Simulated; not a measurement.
Reactions of CH8AlBGe, SMILES `B[CH2][AlH][GeH3]`.

Calculated with an electronic-structure code (gas phase, PBE0-D4/def2-TZVP geometries, no zero-point term in ΔE). CBS: MP2 limit from def2 TZ/QZ plus the TZ coupled-cluster correction, frozen cores. This one scheme is used for every species. DFT in def2-TZVPP. Elements past krypton have def2 core potentials. For Ge, Se, Sn outer-core shells are correlated without core-valence functions, which leaves a few kJ/mol of doubt a bond. Scalar relativity is left out up to krypton. Each species was taken in one conformer, which may not be the lowest.

```tsv
reaction	CCSD/CBS(def2) (kJ/mol)	PBE-D4 (kJ/mol)	HF/CBS(def2) (kJ/mol)	CCSD(T)/CBS(def2) (kJ/mol)
`B[CH2][AlH][GeH3]` + `C[SiH2]N` → `BN[SiH2]C` + `[CH3][AlH][GeH3]`	-102	-99	-111	-101
`B[CH2][AlH][GeH3]` + `[F][SnH3]` → `B[CH2][SnH2][F]` + `[AlH2][GeH3]`	18	27	20	18
`B[CH2][AlH][GeH3]` + `N=C[SeH]` → `BC/N=C/[SeH]` + `[AlH2][GeH3]`	101	104	81	104
`B[CH2][AlH][GeH3]` + `F[SiH2][AlH2]` → `F[SiH]([AlH2])[GeH3]` + `B[CH2][AlH2]`	15	11	15	14
`B[CH2][AlH][GeH3]` + `CC=S` → `S=C[CH2][GeH3]` + `B[CH2][AlH2]`	39	45	35	38
`B[CH2][AlH][GeH3]` + `N#CO` → `BOC#N` + `[CH3][AlH][GeH3]`	-87	-73	-107	-84
```

Largest T1 diagnostic: 0.016, for `CC=S`.

Wall times of runs on species here (4 to 12 atoms): PBE-D4/def2-TZVPP single point (16 runs), 1 to 4.6 s each; PBE0-D4/def2-TZVP vibrational analysis (13 runs), 22 s to 3.8 min each. They ran on 2 to 4 threads of various AMD EPYC, Arm Neoverse and Intel Xeon processors (where recorded). Some hosts were shared, and the program was a development build.
